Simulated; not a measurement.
Ionisation ladder of actinium, from Ac to Ac4+. Each ion is in the ground configuration listed by NIST, and IE = E(next ion) - E(this ion). All-electron calculation, Dirac Kohn-Sham, PBEsol, spin-unpolarised, spherical densities, point nucleus; open shells are shared between the two j in proportion to 2j + 1. Program: a radial shooting solver on a logarithmic mesh with Libxc functionals.

Ac: configuration [Rn] 6d1 7s2; E (hartree) -25779.5933; IE, Delta-SCF (eV) 5.139; -e(HOMO) (eV) 2.119; HOMO 6d5/2; IE, NIST (eV) 5.380; kind exp.; error (eV) -0.241
Ac+: configuration [Rn] 7s2; E (hartree) -25779.4044; IE, Delta-SCF (eV) 11.957; -e(HOMO) (eV) 9.304; HOMO 7s1/2; IE, NIST (eV) 11.75; kind semi-emp.; error (eV) +0.207
Ac2+: configuration [Rn] 7s1; E (hartree) -25778.9650; IE, Delta-SCF (eV) 17.425; -e(HOMO) (eV) 14.651; HOMO 7s1/2; IE, NIST (eV) 17.44; kind semi-emp.; error (eV) -0.011
Ac3+: configuration [Rn]; E (hartree) -25778.3247; IE, Delta-SCF (eV) 47.337; -e(HOMO) (eV) 39.365; HOMO 6p3/2; IE, NIST (eV) 45; kind semi-emp.; error (eV) +2.537
Ac4+: configuration [Hg] 6p5; E (hartree) -25776.5851; IE, Delta-SCF (eV) 58.874; -e(HOMO) (eV) 50.500; HOMO 6p3/2; IE, NIST (eV) 55; kind theory; error (eV) +3.874

Reference values: NIST Atomic Spectra Database (exp. = measured, semi-emp. = semi-empirical, theory = theoretical value adopted there). Errors are taken from the NIST values before rounding. The ionisation energy per charge of the ion left behind rises most, in proportion, at Ac3+ ([Rn]), from 5.808 to 11.834 eV. Against the entries that are not theoretical the mean signed error is +0.7 % and the largest +5.7 %. Spin polarisation and multiplet splitting are left out, so open shells lie too high by an amount that depends on their filling. Sharing an open shell by 2j + 1 raises it above the true ground level by a part of the spin-orbit splitting, which enters the differences from NIST.

Beside tabulated values, note that spin-unpolarised runs miss the spin-polarisation part of the exchange energy of open shells.

Run times: 6 timed runs behind this took 0.17 to 2.8 s of wall time each (median 0.19 s), on one thread (processor not recorded).
